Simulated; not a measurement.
Basis sets compared for TiCp(OEt)3 (C₁₁H₂₀O₃Ti). Total charge 0; singlet. Geometry PBE-D4/def2-SVP. The program on 2 threads of AMD EPYC 7R13 on a shared host and a share (18 GiB) of an NVIDIA H100 80GB HBM3; times are rough, and most runs start from earlier orbitals.

Cartesian coordinates in Å:
```
Ti -0.1883 -0.1305 -0.4269
C -1.8794 -0.5056 -2.1028
C -2.5387 -0.2884 -0.8589
C -2.2068 -1.3723 0.0101
C -1.3338 -2.2484 -0.6918
C -1.1242 -1.7056 -1.9970
H -1.8891 0.1759 -2.9611
H -3.1718 0.5720 -0.6092
H -2.5438 -1.4939 1.0470
H -0.8721 -3.1590 -0.2893
H -0.4750 -2.1276 -2.7747
O -0.0019 1.4850 -1.2675
C 1.1379 2.3157 -1.2540
C 1.1682 3.2289 -0.0316
H 2.0651 1.6917 -1.2817
H 1.1344 2.9293 -2.1867
H 2.0539 3.8966 -0.0605
H 0.2569 3.8601 0.0070
H 1.2106 2.6269 0.8981
O 1.4211 -0.9095 -0.6692
C 2.2061 -2.0166 -0.9989
C 2.6639 -2.7694 0.2468
H 1.6399 -2.7056 -1.6739
H 3.0927 -1.6684 -1.5804
H 3.3092 -3.6295 -0.0264
H 3.2376 -2.0989 0.9175
H 1.7916 -3.1525 0.8148
O -0.1814 0.2659 1.3402
C -0.8643 0.5216 2.5307
C -1.7081 1.7929 2.4604
H -1.5167 -0.3499 2.7930
H -0.1183 0.6077 3.3582
H -2.2182 1.9812 3.4277
H -1.0752 2.6718 2.2213
H -2.4823 1.7083 1.6696
```

Single mean-field runs in def2-TZVP are fitted with def2-universal-jkfit.

Binding counts from free atoms (Ti triplet, C triplet, H doublet, O triplet) in the same basis, without a counterpoise term.

| level | functions | energy (Eh) | HOMO (eV) | LUMO (eV) | binding per atom (eV) | wall time |
| --- | --- | --- | --- | --- | --- | --- |
| PBE-D4/def2-SVP | 327 | -1504.9383 | -5.42 | -1.84 | 4.64 | 8.5 s |
| PBE0-D4/def2-SVP | 327 | -1504.9983 | -6.69 | -0.93 | 4.52 | 8 s |

(1) Estimate the rows for PBE-D4/def2-TZVP (with forces), PBE0-D4/def2-TZVP.

Answers

(1) 
```json
{"level": "PBE-D4/def2-TZVP (with forces)", "functions": "599", "energy (Eh)": "-1505.7699", "HOMO (eV)": "-5.52", "LUMO (eV)": "-1.92", "binding per atom (eV)": "–", "wall time": "8 s"}
{"level": "PBE0-D4/def2-TZVP", "functions": "599", "energy (Eh)": "-1505.8215", "HOMO (eV)": "-6.73", "LUMO (eV)": "-0.92", "binding per atom (eV)": "4.46", "wall time": "10 s"}
```
